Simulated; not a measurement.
Po, configuration [Xe] 4f14 5d10 6s1 6p5 (not the ground configuration). Method: scalar-relativistic Kohn-Sham, PBE, spin-polarised, spherical densities, point nucleus; open shells are filled with parallel spins first (spin-orbit coupling, left out, can overturn this in heavy ions); computed with a radial shooting solver on a logarithmic mesh with Libxc functionals.

Normalised radial functions P(r) = r R(r), r in bohr:

r	5d up	5d down	6p up
0.0008086	0.0000	0.0000	0.0007
0.001105	0.0000	0.0000	0.0012
0.001497	0.0000	0.0000	0.0020
0.002029	0.0001	0.0001	0.0032
0.002772	0.0002	0.0002	0.0053
0.003757	0.0005	0.0005	0.0087
0.005091	0.0010	0.0010	0.0139
0.006956	0.0023	0.0023	0.0223
0.009427	0.0051	0.0052	0.0344
0.01278	0.0111	0.0112	0.0511
0.01731	0.0235	0.0236	0.0718
0.02365	0.0485	0.0488	0.0930
0.03206	0.0929	0.0935	0.1041
0.04345	0.1646	0.1656	0.0901
0.05936	0.2633	0.2650	0.0339
0.08044	0.3522	0.3545	-0.0571
0.109	0.3589	0.3611	-0.1358
0.1489	0.1845	0.1856	-0.1179
0.2019	-0.1657	-0.1668	0.0302
0.2736	-0.4931	-0.4963	0.1899
0.3737	-0.4672	-0.4700	0.1523
0.5065	0.0262	0.0267	-0.1070
0.6865	0.6799	0.6846	-0.3187
0.9378	1.0404	1.0465	-0.1982
1.271	0.9191	0.9203	0.1999
1.723	0.5554	0.5486	0.5714
2.353	0.2278	0.2208	0.6879
3.189	0.0630	0.0604	0.5405
4.322	0.0104	0.0100	0.2979
5.905	0.0008	0.0008	0.1112
8.003	0.0000	0.0000	0.0270

5d up: eigenvalue -34.946 eV, 2 radial nodes at r = 0.177, 0.500 bohr, <r> = 1.17 bohr, 90 % of the charge inside 1.75 bohr. 5d down: eigenvalue -34.537 eV, 2 radial nodes at r = 0.177, 0.500 bohr, <r> = 1.17 bohr, 90 % of the charge inside 1.74 bohr. 6p up: eigenvalue -6.758 eV, 4 radial nodes at r = 0.0671, 0.192, 0.454, 1.11 bohr, <r> = 2.71 bohr, 90 % of the charge inside 4.05 bohr.

Timing: the run behind this took 0.53 s (wall time) on one thread (processor not recorded).
